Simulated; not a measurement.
Species: Rg. Configuration: [Rn] 5f14 6d10 7s1 (a chosen configuration; the ground configuration is not known). Method: scalar-relativistic Kohn-Sham, SOGGA, spin-polarised, spherical densities, point nucleus; open shells are filled with parallel spins first (spin-orbit coupling, left out, can overturn this in heavy ions); computed with a radial shooting solver on a logarithmic mesh with Libxc functionals.

Unscreened Slater integrals over Kohn-Sham orbitals (cm^-1). They are taken over the spin-up orbitals.

integral    value
F0(6d,6d)  106960
F2(6d,6d)   55359
F4(6d,6d)   36543
F0(6d,7s)   87731
G2(6d,7s)   32218
F0(6d,6p)  126440
F2(6d,6p)   59601
G1(6d,6p)   65449
G3(6d,6p)   41012
F0(6d,5f)  136880
F2(6d,5f)   38381
F4(6d,5f)   18677
G1(6d,5f)   12676
G3(6d,5f)   11355
G5(6d,5f)  9151.9
F0(7s,7s)   77983
F0(7s,6p)   95949
G1(7s,6p)   10563
F0(7s,5f)  100320
G3(7s,5f)  3838.8
F0(6p,6p)  164540
F2(6p,6p)   90021
F0(6p,5f)  193250
F2(6p,5f)   78017
G2(6p,5f)   37624
G4(6p,5f)   29986
F0(5f,5f)  271140
F2(5f,5f)  138200
F4(5f,5f)   92175
F6(5f,5f)   68520

Cost: the run behind this took 0.46 s of wall time on one thread (processor not recorded).
